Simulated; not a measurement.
The same molecule with X = Ti, Zr, Hf. PBE0-D4/def2-TZVP geometries, multiplicity 1. Each molecule was computed in one conformer, which needn't be the lowest.

Elements past krypton have def2 core potentials. Scalar relativity is left out up to krypton.

```json
{"X": "Ti", "molecule": "`C[S][Ti]([S]C)([S]C)[S]C`", "mean X–S bond length / Å": "2.267", "HOMO–LUMO gap (PBE0/def2-TZVPP) / eV": "4.38", "HOMO energy (PBE/def2-TZVPP) / eV": "-5.86", "HOMO energy (ωB97M-V/def2-TZVPP) / eV": "-9.06"}
{"X": "Zr", "molecule": "`C[S][Zr]([S]C)([S]C)[S]C`", "mean X–S bond length / Å": "2.421", "HOMO–LUMO gap (PBE0/def2-TZVPP) / eV": "4.73", "HOMO energy (PBE/def2-TZVPP) / eV": "-5.79", "HOMO energy (ωB97M-V/def2-TZVPP) / eV": "-9.04"}
```

Give the row for X = Hf, `C[S][Hf]([S]C)([S]C)[S]C`. (Best estimate.)

Computed: 
```json
{"X": "Hf", "molecule": "`C[S][Hf]([S]C)([S]C)[S]C`", "mean X–S bond length / Å": "2.420", "HOMO–LUMO gap (PBE0/def2-TZVPP) / eV": "5.07", "HOMO energy (PBE/def2-TZVPP) / eV": "-5.68", "HOMO energy (ωB97M-V/def2-TZVPP) / eV": "-8.95"}
```

From Ti to Hf the mean X–S bond length isn't monotonic: highest at Zr, lowest at Ti; the HOMO–LUMO gap (PBE0/def2-TZVPP) rises at each step, by 0.69 eV in all; the HOMO energy (PBE/def2-TZVPP) rises at each step, by 0.18 eV in all; the HOMO energy (ωB97M-V/def2-TZVPP) rises at each step, by 0.11 eV in all.

Positive LUMOs are unbound, so they and the gaps depend on the basis.

Wall times of runs on species here (21 atoms): PBE0-D4/def2-TZVPP single point (3 runs), 2.4 to 8.5 s each; B97M-V/def2-TZVPP single point (3 runs), 4.3 to 13 s each; wB97M-V/def2-TZVPP single point (3 runs), 5.5 to 13 s each; PBE0-D4/def2-TZVP relaxation (3 runs), 25 s to 1.8 min each. They ran on one NVIDIA H100 GPU, with 4 threads of AMD EPYC 7R13. The hosts and some GPUs were shared, so the times are rough. The program was a development build.
